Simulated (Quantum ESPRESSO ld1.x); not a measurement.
Species: Po64+. Configuration: [Ar] 3d2 (the NIST ground configuration).

Method: Dirac Kohn-Sham, BLYP, spin-unpolarised, spherical densities, point nucleus; open shells are shared between the two j in proportion to 2j + 1; computed with ld1.x of Quantum ESPRESSO 7.5.

Energy parts (eV):
| part | energy |
|---|---|
| total | -485159 |
| kinetic | 587886 |
| electron-nucleus | -1121902 |
| Hartree | 55038 |
| exchange-correlation | -6181 |

Orbitals (lengths in bohr, moments of r in powers of bohr; <r^-3> diverges for s and p1/2; r(max) is where P^2 peaks; r(90%) holds 90 % of the orbital's charge):
orbital  occ.  eigenvalue (eV)  <r^-3>  r(90%)  r(max)  small-component weight
1s1/2       2         -98060.3       -  0.0285  0.0094                1.03e-01
2s1/2       2         -21600.5       -   0.101   0.055                2.43e-02
2p1/2       2         -20990.3       -  0.0879   0.041                2.43e-02
2p3/2       4         -18499.5   25880  0.0997   0.048                2.13e-02
3s1/2       2         -8323.32       -   0.233   0.150                9.17e-03
3p1/2       2         -8084.18       -   0.224   0.140                9.08e-03
3p3/2       4         -7444.03    7141   0.243   0.154                8.28e-03
3d3/2     0.8         -7112.71    1285   0.214   0.118                8.07e-03
3d5/2     1.2         -6969.44    1040   0.219   0.121                7.87e-03

The highest occupied level is 3d5/2 at -6969.4 eV. For comparison, the ionisation energy in NIST's Atomic Spectra Database is 7191 eV (theoretical). In exact Kohn-Sham theory the highest level is minus the ionisation energy; the functional's error, spin-orbit coupling or QED terms that a run lacks, the filling of open shells and the uncertainty of a tabulated value can all part the two. The density falls to 0.001 e/bohr^3 at r = 0.52 bohr. Summed over all electrons, <r^2> = 0.3160 bohr^2, which gives a Langevin (diamagnetic) susceptibility term of -0.25 x 10^-6 cm^3/mol.

Beside tabulated values, note that spin-unpolarised runs miss the spin-polarisation part of the exchange energy of open shells.

Cost: the calculation behind this took 1.1 s on one thread (processor not recorded).
